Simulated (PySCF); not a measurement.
**Diatomics of O with the sixth-period p block**

PBE0 with triple-zeta basis sets in PySCF, for the lowest determinant that a PBE0 search found; no spin–orbit coupling. De refers to high-spin ground-configuration atoms. A positive dipole means M(−)O(+).

```
 M         basis  state (unpaired electrons)  Re (Å)  ωe (cm⁻¹)  De (eV)  μ (D)
Tl  x2c-TZVPPall               doublet (π ↑)   2.177        458     3.18  -3.62
Pb  x2c-TZVPPall      singlet (closed shell)   1.900        793     4.71  -4.63
At    def2-TZVPP               doublet (π ↑)   1.971        632     2.24  -2.81
```

The shortest bond is that of PbO (1.900 Å), the longest that of TlO (2.177 Å). PbO is bound most strongly (4.71 eV) and AtO least (2.24 eV).

The rows differ in basis set, which adds steps of its own.

Relativity is treated differently too: Tl spin-free X2C; Pb spin-free X2C; At scalar-relativistic core potentials.

The state changes along the series, so neighbouring rows are not always alike in their bonding.

Spin–orbit coupling is left out, which matters for elements this heavy, above all for dissociation energies. States were picked by a PBE0 search and need not be the measured ground states.
